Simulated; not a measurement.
An input meant for the cluster Mg₂O₃H₂⁺ (charge 1, doublet; with a point charge).

```yaml
crystal:
  periodic: [false, false, false]
  atoms:
    - {symbol: Mg, position_ang: [0.471126, 0.718667, -0.844842]}
    - {symbol: Mg, position_ang: [0.127830, -0.805871, 0.886868]}
    - {symbol: O, position_ang: [1.774386, -0.257628, 0.125021]}
    - {symbol: O, position_ang: [-0.793333, -0.861693, -0.915942]}
    - {symbol: O, position_ang: [-0.634066, 1.069415, 0.815664]}
    - {symbol: H, position_ang: [-0.611089, -1.590605, -1.521482]}
    - {symbol: H, position_ang: [-0.334854, 1.727705, 1.454714]}
basis:
  gaussian: {orbitals: def2-SVP, fitting: {mean_field: cc-pVTZ-jkfit}, point_charges: [{charge: -1.00, position_ang: [5.426, 0.865, 0.199]}]}
total_charge: 1
magnetization: {spin_polarized: true, initial_magnetization: 1}
hamiltonian: {xc: {name: HSE06}}
accuracy: high
output: {forces: true}
```

```sh
$ dft run in.yaml --threads 4 --pin off --events-out ev --progress --plain --max-ram 3916MiB
```

(1) Predict how the program answers.

Results:

(1) The program refused the input.
```
Functional definition: HSE06
Error: [file] the basis set cc-pVTZ-JKFIT has no functions for Mg
```

Cost: the run behind this (7 atoms in its input) lasted 0.1 s of wall time on 4 threads of AMD EPYC 9B14. The host was shared, so the time is rough. The program was a development build.
